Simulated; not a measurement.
Final energies of B(Me)3 in kcal/mol relative to the state "singlet", each level at its own relaxed geometry (unnamed code in def2-TZVP; open shells unrestricted; singlets unrestricted at PBE, unrestricted at r2SCAN, unrestricted at B3LYP (VWN5), unrestricted at PBE0). Saddle points were followed down their imaginary modes. A star marks a level that ends at another structure (bonds, symmetry or shape) than PBE0. Multiplicity 5 is not shown (unconverged, doubtful, dissociated or too high). An optimiser finds the nearest stationary point, so a lower structure may exist.

The multiplicity alone is fixed; the levels may sit in different spatial states of the open shells.

The structure taken as zero, at PBE0/def2-TZVP:

```xyz
13

B      0.0000     0.0089     0.0119
C      1.5075    -0.1438    -0.3957
H      1.9174    -1.1298    -0.1568
H      2.0742     0.5632     0.2290
H      1.7341     0.1006    -1.4360
C     -0.5328    -0.6704     1.3221
H     -1.1482    -1.5288     1.0146
H     -1.2104    -0.0217     1.8858
H      0.2396    -1.0541     1.9924
C     -0.9739     0.8253    -0.9101
H     -1.9550     1.0400    -0.4814
H     -1.1327     0.2463    -1.8307
H     -0.5195     1.7642    -1.2451
```
Charge 0, spin multiplicity 1.

Some of these ends are very flat (a mode under 20 cm⁻¹), so their symmetry is not resolved and earns no star.

| state | ends at PBE0 as | PBE | r2SCAN | B3LYP (VWN5) | PBE0 |
|---|---|---|---|---|---|
| triplet | bonds of the start, pyramidal, angles summing to 329° (Cs) | 98.7 | 97.3* | 100.5* | (withheld) |
| singlet | bonds of the start, trigonal planar (C1) | 0.0 | 0.0 | 0.0 | 0.0 |

Question: Estimate the withheld PBE0 energies.

Answer: 
- triplet, PBE0: 102.5

* triplet, r2SCAN: unit of C2H6B + CH3 held by a long B···C bond of 2.10 Å (Cs).
* triplet, B3LYP (VWN5): complex of C2H6B + CH3 (closest contact B···H 3.1 Å) (Cs).
